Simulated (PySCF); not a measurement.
Intended: tellurium atom (Te), triplet (core potentials on Te), M062X/def2-SV(P) in PySCF.

The PySCF input:
```python
from pyscf import gto, scf, dft

mol = gto.Mole()
mol.atom = '''
    Te    0.000000    0.000000    0.000000
'''
mol.basis = 'def2-sv(p)'
mol.ecp = {'Te': 'def2-sv(p)'}
mol.charge = 0
mol.spin = 2
mol.verbose = 3
mol.build()

mf = dft.UKS(mol)
mf.xc = 'm062x'
mf.grids.level = 0
mf.kernel()
```

The log (banner, timings and long lists left out):

```
converged SCF energy = -267.900316198967  <S^2> = 2.0055972  2S+1 = 3.0037291
```

Problem. Why isn't this the intended calculation, and what should change?

Solution. grids.level = 0 is too coarse. The run ends without an error, but with the wrong result: -267.90032 Eh against -267.91251 Eh for the correct input (7.65 kcal/mol). Mend: leave the default.
```diff
 mf.xc = 'm062x'
-mf.grids.level = 0
 mf.kernel()
```
